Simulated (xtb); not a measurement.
Relaxation of H8O2Si3 (intended: SMILES O[SiH2][Si@H](O)[SiH3]; every atom displaced at random, sigma 0.10 A). Method: GFN2-xTB in xtb 6.7.1.

```bash
xtb start.xyz --gfn 2 --chrg 0 --uhf 0 --ohess vtight --cycles 600 --iterations 500
```

```xyz
13

O     -1.777473     0.940528    -1.324897
Si    -0.104664     1.457024    -1.202738
Si     0.836505    -0.158729    -0.267331
O      0.925746    -1.598035    -1.453924
Si     0.021401    -1.059603     1.718038
H     -2.265859     0.837141    -0.387771
H      0.038132     2.397442    -0.032977
H      0.633617     2.032151    -2.259283
H      2.379109     0.159422     0.136719
H     -0.078916    -1.841004    -1.387321
H      0.095783     0.308774     2.638494
H     -1.526660    -1.195333     1.588086
H      0.823431    -2.279589     2.234949
```

Output:

```
   -------------------------------------------------
          |                Calculation Setup                |
           -------------------------------------------------

          program call               : xtb start.xyz --gfn 2 --chrg 0 --uhf 0 --ohess vtight --cycles 600 --iterations 500
          coordinate file            : start.xyz


           -------------------------------------------------
          |                 G F N 2 - x T B                 |
           -------------------------------------------------

        Reference                      10.1021/acs.jctc.8b01176
      * Hamiltonian:
        H0-scaling (s, p, d)           1.850000    2.230000    2.230000
        zeta-weighting                 0.500000
      * Dispersion:
        s8                             2.700000
        a1                             0.520000
        a2                             5.000000
        s9                             5.000000
      * Repulsion:
        kExp                           1.500000    1.000000
        rExp                           1.000000
      * Coulomb:
        alpha                          2.000000
        third order                    shell-resolved
        anisotropic                    true
        a3                             3.000000
        a5                             4.000000
        cn-shift                       1.200000
        cn-exp                         4.000000
        max-rad                        5.000000


          ...................................................
          :                      SETUP                      :
          :.................................................:
          :  # basis functions                  46          :
          :  # atomic orbitals                  43          :
          :  # shells                           21          :
          :  # electrons                        32          :
          :  max. iterations                   500          :
          :  Hamiltonian                  GFN2-xTB          :
          :  restarted?                      false          :
          :  GBSA solvation                  false          :
          :  PC potential                    false          :
          :  electronic temp.          300.0000000     K    :
          :  accuracy                    1.0000000          :
          :  -> integral cutoff          0.2500000E+02      :
          :  -> integral neglect         0.1000000E-07      :
          :  -> SCF convergence          0.1000000E-05 Eh   :
          :  -> wf. convergence          0.1000000E-03 e    :
          :  Broyden damping             0.4000000          :
          :  net charge                          0          :
          :  unpaired electrons                  0          :
          ...................................................

 iter      E             dE          RMSdq      gap      omega  full diag
   1    -17.3377234 -0.173377E+02  0.714E+00    3.55       0.0  T
   2    -17.4694437 -0.131720E+00  0.390E+00    3.36       1.0  T
   3    -17.4721950 -0.275135E-02  0.225E+00    3.40       1.0  T
   4    -17.4724381 -0.243032E-03  0.115E+00    3.41       1.0  T
   5    -17.4741825 -0.174448E-02  0.584E-01    3.44       1.0  T
   6    -17.4743306 -0.148031E-03  0.308E-01    3.44       1.0  T
   7    -17.4745132 -0.182608E-03  0.169E-01    3.43       1.0  T
   8    -17.4745468 -0.336603E-04  0.818E-02    3.43       1.0  T
   9    -17.4745591 -0.122375E-04  0.496E-02    3.44       1.0  T
  10    -17.4745615 -0.238149E-05  0.203E-02    3.44       1.4  T
  11    -17.4745620 -0.558635E-06  0.742E-03    3.44       3.7  T
  12    -17.4745621 -0.870542E-07  0.263E-03    3.44      10.5  T
  13    -17.4745621 -0.541758E-08  0.105E-03    3.44      26.3  T
  14    -17.4745621 -0.270773E-08  0.215E-04    3.44     128.9  T
  15    -17.4745621 -0.971312E-11  0.117E-04    3.44     236.8  T

   *** convergence criteria satisfied after 15 iterations ***

         #    Occupation            Energy/Eh            Energy/eV
      -------------------------------------------------------------
         1        2.0000           -0.8057731             -21.9262
       ...           ...                  ...                  ...
        10        2.0000           -0.4480185             -12.1912
        11        2.0000           -0.4387460             -11.9389
        12        2.0000           -0.4362815             -11.8718
        13        2.0000           -0.4311859             -11.7332
        14        2.0000           -0.4192105             -11.4073
        15        2.0000           -0.3835035             -10.4357
        16        2.0000           -0.3531147              -9.6087 (HOMO)
        17                         -0.2268535              -6.1730 (LUMO)
        18                         -0.2211028              -6.0165
        19                         -0.2112261              -5.7478
        20                         -0.1980568              -5.3894
[...]

           -------------------------------------------------
          |                Geometry Summary                 |
           -------------------------------------------------

      molecular mass/u    :      124.3188320
   center of mass at/Å    :        0.0229136       0.1297737      -0.0811079
  moments of inertia/u·Å² :        0.1780739E+03   0.3346560E+03   0.4766700E+03
rotational constants/cm⁻¹ :        0.9466652E-01   0.5037302E-01   0.3536541E-01

 * 12 selected distances

     #   Z          #   Z                                           value/Å
     1   8 O        2  14 Si                                      1.6331555
     2  14 Si       3  14 Si                                      2.3147020
     3  14 Si       4   8 O                                       1.6427911
     3  14 Si       5  14 Si                                      2.3239403 (max)
     1   8 O        6   1 H                                       0.9518211 (min)
     2  14 Si       7   1 H                                       1.4725497
     2  14 Si       8   1 H                                       1.4658501
     3  14 Si       9   1 H                                       1.4750741
     4   8 O       10   1 H                                       0.9529140
     5  14 Si      11   1 H                                       1.4709904
     5  14 Si      12   1 H                                       1.4715418
     5  14 Si      13   1 H                                       1.4680547

 * 4 distinct bonds (by element types)

   Z      Z             #   av. dist./Å        max./Å        min./Å
   1 H    8 O           2     0.9523675     0.9529140     0.9518211
   1 H   14 Si          6     1.4706768     1.4750741     1.4658501
   8 O   14 Si          2     1.6379733     1.6427911     1.6331555
  14 Si  14 Si          2     2.3193212     2.3239403     2.3147020

           -------------------------------------------------
          |               Frequency Printout                |
           -------------------------------------------------
 projected vibrational frequencies (cm⁻¹)
eigval :       -0.00    -0.00    -0.00     0.00     0.00     0.00
eigval :       23.43    70.88    76.12   170.44   172.25   198.63
eigval :      238.91   281.48   376.89   393.15   419.72   445.83
eigval :      501.07   608.49   620.28   674.39   732.28   772.01
eigval :      775.04   795.93   811.17   822.33   831.11   853.46
eigval :      874.28  2130.14  2157.58  2182.92  2184.44  2212.50
eigval :     2226.52  3673.65  3690.46
 reduced masses (amu)
   1: 22.26   2: 20.78   3: 20.25   4: 20.80   5: 21.80   6: 22.77   7: 14.77   8:  7.13
   9: 13.79  10: 16.30  11: 17.37  12: 18.66  13:  4.18  14:  3.50  15: 20.27  16:  4.58
  17:  9.13  18:  8.04  19: 22.21  20:  3.86  21:  2.95  22:  2.35  23:  3.50  24:  5.45
Molecule has no symmetry elements
It seems to be the C1 point group
  25:  4.09  26:  2.22  27:  1.90  28:  3.63  29:  3.64  30: 16.87  31: 19.00  32:  1.85
  33:  1.95  34:  2.02  35:  1.78  36:  1.76  37:  1.78  38:  1.88  39:  1.89
 IR intensities (km·mol⁻¹)
   1:  0.00   2:  0.00   3:  0.00   4:  0.01   5:  0.00   6:  0.01   7:  1.74   8:  0.75
   9:  2.01  10:  7.86  11: 22.24  12:  1.95  13: 97.62  14:142.86  15: 12.28  16:  3.44
  17: 12.45  18: 39.57  19:  1.98  20:384.19  21:110.90  22: 27.94  23:242.09  24:553.22
  25:285.22  26:545.75  27:152.79  28: 58.07  29: 51.90  30:148.82  31:201.76  32:132.07
  33:389.87  34:552.16  35:301.87  36:260.58  37:353.02  38: 11.24  39:  7.73
 Raman intensities (Ä⁴*amu⁻¹)
   1:  0.00   2:  0.00   3:  0.00   4:  0.00   5:  0.00   6:  0.00   7:  0.00   8:  0.00
   9:  0.00  10:  0.00  11:  0.00  12:  0.00  13:  0.00  14:  0.00  15:  0.00  16:  0.00
  17:  0.00  18:  0.00  19:  0.00  20:  0.00  21:  0.00  22:  0.00  23:  0.00  24:  0.00
  25:  0.00  26:  0.00  27:  0.00  28:  0.00  29:  0.00  30:  0.00  31:  0.00  32:  0.00
  33:  0.00  34:  0.00  35:  0.00  36:  0.00  37:  0.00  38:  0.00  39:  0.00
 output can be read by thermo (or use thermo option).
 writing <g98.out> molden fake output.
 recommended (thermochemical) frequency scaling factor: 1.0
           -------------------------------------------------
          |             Thermodynamic Functions             |
           -------------------------------------------------

c1  symmetry found (for desy threshold:  0.10E+00) used in thermo

          ...................................................
          :                      SETUP                      :
          :.................................................:
          :  # frequencies                          33      :
          :  # imaginary freq.                       0      :
          :  linear?                             false      :
          :  only rotor calc.                    false      :
          :  symmetry                               c1      :
          :  rotational number                       1      :
          :  scaling factor                  1.0000000      :
          :  rotor cutoff                   50.0000000 cm⁻¹ :
          :  imag. cutoff                  -20.0000000 cm⁻¹ :
          :.................................................:

    mode    ω/cm⁻¹     T·S(HO)/kcal·mol⁻¹    T·S(FR)/kcal·mol⁻¹   T·S(vib)
   ------------------------------------------------------------------------
       1     23.43    -1.88429 (  4.60%)    -1.28046 ( 95.40%)    -1.30823
       2     70.88    -1.23100 ( 80.15%)    -0.95296 ( 19.85%)    -1.17581
       3     76.12    -1.18914 ( 84.31%)    -0.93183 ( 15.69%)    -1.14876
       4    170.44    -0.72468 ( 99.26%)    -0.69316 (  0.74%)    -0.72445
       5    172.25    -0.71878 ( 99.30%)    -0.69003 (  0.70%)    -0.71857
       6    198.63    -0.63975 ( 99.60%)    -0.64783 (  0.40%)    -0.63979
       7    238.91    -0.53995 ( 99.81%)    -0.59315 (  0.19%)    -0.54005
       8    281.48    -0.45457 ( 99.90%)    -0.54458 (  0.10%)    -0.45466
   ------------------------------------------------------------------------

   temp. (K)  partition function   enthalpy   heat capacity  entropy
                                   cal/mol     cal/K/mol   cal/K/mol   J/K/mol
 298.15  VIB  0.297E+04             4857.902     29.429     29.933
         ROT  0.407E+06              888.752      2.981     28.650
         INT  0.121E+10             5746.655     32.410     58.583
         TR   0.134E+28             1481.254      4.968     40.349
         TOT                        7227.9085    37.3782    98.9314   413.9292

       T/K    H(0)-H(T)+PV         H(T)/Eh          T*S/Eh         G(T)/Eh
   ------------------------------------------------------------------------
    298.15    0.115184E-01    0.866929E-01    0.470055E-01    0.396873E-01
   ------------------------------------------------------------------------

         :::::::::::::::::::::::::::::::::::::::::::::::::::::
         ::                  THERMODYNAMIC                  ::
         :::::::::::::::::::::::::::::::::::::::::::::::::::::
         :: total free energy         -17.434542554672 Eh   ::
         ::.................................................::
         :: total energy              -17.474229894910 Eh   ::
         :: zero point energy           0.075174455220 Eh   ::
         :: G(RRHO) w/o ZPVE           -0.035487114981 Eh   ::
         :: G(RRHO) contrib.            0.039687340238 Eh   ::
         :::::::::::::::::::::::::::::::::::::::::::::::::::::

optimized geometry written to: xtbopt.xyz


           -------------------------------------------------
          | TOTAL ENERGY              -17.474229894910 Eh   |
          | TOTAL ENTHALPY            -17.387537034342 Eh   |
          | TOTAL FREE ENERGY         -17.434542554672 Eh   |
          | GRADIENT NORM               0.001947901926 Eh/α |
          | HOMO-LUMO GAP               3.720805485323 eV   |
           -------------------------------------------------
```

Convergence was not reached. Cause: the optimiser ran out of steps.
